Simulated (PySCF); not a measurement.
Species: C3H7Cl2O2Si (doublet state).
Geometry (GFN2-xTB, Å), atoms numbered from 1 in this order:
```xyz
15
C3H7Cl2O2Si angstrom
C     -2.9428    0.3105    0.1774
O     -1.6020    0.1812   -0.1764
Si    -0.9176   -0.6340   -1.4144
O      0.6765   -0.3883   -1.2602
C      1.4293   -0.3413   -0.0843
C      2.5639    0.6504   -0.2789
Cl     3.6856    0.0709   -1.5218
Cl     3.4330    0.8817    1.2499
H     -3.0185    1.0935    0.9332
H     -3.5529    0.5841   -0.6863
H     -3.3243   -0.6263    0.5911
H     -1.2709   -2.0485   -1.3445
H      0.8146   -0.0114    0.7602
H      1.8349   -1.3364    0.1327
H      2.1868    1.6218   -0.6051
```

The hyperfine couplings belong to this conformer and change with its torsions.

As a line formula: `CO[SiH]OCC(Cl)Cl` [radical].

Theory: UKS B3LYP, pcH-1 on C Cl H O Si, non-relativistic, mean-field spin-orbit, GIAO in PySCF. One conformer (not necessarily the lowest) at the GFN2-xTB geometry, without solvent, vibrations or thermal averaging. The geometry wasn't refined by DFT: couplings that depend on bond lengths, twists or pyramidal angles can differ widely from those at the functional's own minimum, by a factor of two or more for some ions and for spin on atoms past the first row. No stability test was run, so a lower SCF solution isn't excluded.

(1) Match the computed a_iso(17O) values -83.6, -25.5 MHz with the sites O2; O4.

Answers

(1) 
```
site  a_iso (MHz)  ρ(0) (bohr⁻³)         position  distance from Si3 (Å)  spin population  largest |T| (MHz)
  O2        -25.5        +0.0419  1 bond from Si3                   1.63            +0.07               34.0
  O4        -83.6        +0.1378  1 bond from Si3                   1.62            +0.01               10.5
```

ρ(0) is the spin density at the nucleus and T the dipolar tensor; a_iso includes a spin–orbit part; entries for several nuclei are means. Largest spin populations (Mulliken): Si3 (+0.79), H12 (+0.11) and O2 (+0.07). No atom but Si3 exceeds +0.15. The angles at Si3 add up to 327.9°, so it is pyramidal.

The spin density at the nucleus, in bohr⁻³, is negative for C1 (-0.0019) and C6 (-0.0017), for instance. A restricted open-shell determinant has no negative spin density anywhere; here it arises because α and β orbitals differ (spin polarisation).

Nuclei that the bonding pattern makes equivalent are averaged, as if the motion that swaps them (rotation, inversion, ring flip) were fast.

On one thread, Arm Neoverse V1 (aarch64), shared host, this took 3.1 min (with the writing of density and orbital grids) and 1.1 GiB of memory at its peak.
